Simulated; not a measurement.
# Strength of the C–H bond: B(CH3)2(NH2) → B(CH2)(CH3)(NH2) + H

Species: B(CH3)2(NH2), singlet; B(CH2)(CH3)(NH2), doublet; H atom, doublet. 

Shapes, held fixed at every level: PBE0-D4/def2-TZVP. Flexible molecules stand in one conformer, not always the lowest. Programs: an electronic-structure code. The zero-point and thermal change to 298 K, harmonic and unscaled (PBE0-D4/def2-TZVP), is -28.4 kJ/mol.

```json
{"level": "HF/def2-SVP", "kind": "Hartree–Fock", "ΔH(298 K) (kJ/mol)": "+299.6", "less CCSD(T)/CBS estimate": "-110.6", "core time (sum over the molecules)": "–"}
{"level": "PBE-D4/def2-TZVPP", "kind": "GGA", "ΔH(298 K) (kJ/mol)": "+393.8", "less CCSD(T)/CBS estimate": "-16.4", "core time (sum over the molecules)": "20 s"}
{"level": "r2SCAN-D4/def2-TZVPP", "kind": "meta-GGA", "ΔH(298 K) (kJ/mol)": "+387.8", "less CCSD(T)/CBS estimate": "-22.4", "core time (sum over the molecules)": "34 s"}
{"level": "B3LYP-D4/def2-TZVPP", "kind": "global hybrid", "ΔH(298 K) (kJ/mol)": "+399.1", "less CCSD(T)/CBS estimate": "-11.1", "core time (sum over the molecules)": "30 s"}
{"level": "r2SCAN0-D4/def2-TZVPP", "kind": "global hybrid", "ΔH(298 K) (kJ/mol)": "+388.6", "less CCSD(T)/CBS estimate": "-21.6", "core time (sum over the molecules)": "36 s"}
{"level": "wB97M-V/def2-TZVPP", "kind": "range-separated hybrid", "ΔH(298 K) (kJ/mol)": "+407.4", "less CCSD(T)/CBS estimate": "-2.8", "core time (sum over the molecules)": "74 s"}
{"level": "CCSD(T)/def2-TZVPP", "kind": "coupled cluster or CI", "ΔH(298 K) (kJ/mol)": "+403.4", "less CCSD(T)/CBS estimate": "-6.8", "core time (sum over the molecules)": "66 min"}
{"level": "CCSD(T)/CBS estimate", "kind": "coupled cluster or CI", "ΔH(298 K) (kJ/mol)": "+410.2", "less CCSD(T)/CBS estimate": "0.0", "core time (sum over the molecules)": "68 min"}
```

The highest level, CCSD(T)/CBS estimate, gives ΔH(298 K) = +410.2 kJ/mol; the levels span +299.6 to +410.2. The column of differences is taken from that level and isn't an error. Hartree–Fock misses the correlation of the pair that is broken and comes out low. No measured value is set beside it here. Open shells run unrestricted unless RO is named. The CBS estimate extrapolates MP2 from def2-TZVPP and def2-QZVPP and adds CCSD(T) − MP2 in the triple-zeta set, cores frozen. Core time is wall time times threads, on shared x86 and Arm servers, and rough.

Time and hardware: 23 of the runs behind this (inputs of 11 to 12 atoms) took 1.9 s to 16 min of wall time each (median 6 s), on 2 to 4 threads of Arm Neoverse V1 or Intel Xeon Platinum 8488C (where recorded). For example: PBE-D4/def2-TZVPP single point (3 runs), 1.9 to 4 s each; B3LYP-D4/def2-TZVPP single point (3 runs), 2.8 to 7 s each; r2SCAN0-D4/def2-TZVPP single point (3 runs), 4.9 to 6 s each; CCSD(T)/def2-SVP single point (3 runs), 5 to 9 s each; PBE0-D4/def2-TZVP vibrational analysis (2 runs), 1.8 to 3.2 min each; CCSD(T)/def2-TZVPP single point (3 runs), 93 s to 16 min each. This isn't a like-for-like benchmark. Some hosts were shared, and the program was a development build.
